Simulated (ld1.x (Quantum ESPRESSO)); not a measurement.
Building the RRKJ potential for Pb (PBE, scalar-relativistic).

ld1.x (Quantum ESPRESSO) 7.5 input, shortened:

```
&input
   title='Pb', zed=82., rel=1, dft='PBE', iswitch=3,
   config='[Xe] 4f14 5d10 6s2 6p2 6d-2'
 /
 &inputp
   pseudotype=2, tm=.false., lloc=1,
   nlcc=.true., new_core_ps=.true.
 /
3
6S  1  0   2.00   0.00  2.05  2.05  0.0
6D  3  2  -2.00   0.05  1.80  1.80  0.0
6P  2  1   2.00   0.00  2.40  2.40  0.0
 &test
   configts(1)='6s2 6p2'
 /
```

All-electron outer shells of the reference configuration (PBE, scalar-relativistic, ld1.x):

```json
{"shell": "5p", "level (eV)": "-85.83", "outermost node (bohr)": "0.49", "outermost maximum (bohr)": "0.88"}
{"shell": "5d", "level (eV)": "-21.18", "outermost node (bohr)": "0.52", "outermost maximum (bohr)": "1.07"}
{"shell": "6s", "level (eV)": "-12.04", "outermost node (bohr)": "1.01", "outermost maximum (bohr)": "1.95"}
{"shell": "6p", "level (eV)": "-3.50", "outermost node (bohr)": "1.18", "outermost maximum (bohr)": "2.67"}
```

**Question.** Does this generation succeed?

**Answer.** No. ld1.x (Quantum ESPRESSO) 7.5 stopped with "compute_chi: n is too large": the Bessel-function wave could not be built (negative determinant in compute_phi), and the routine for χ then failed on it.

Timing: the calculation behind this lasted 0.73 s of wall time on one thread (processor not recorded).
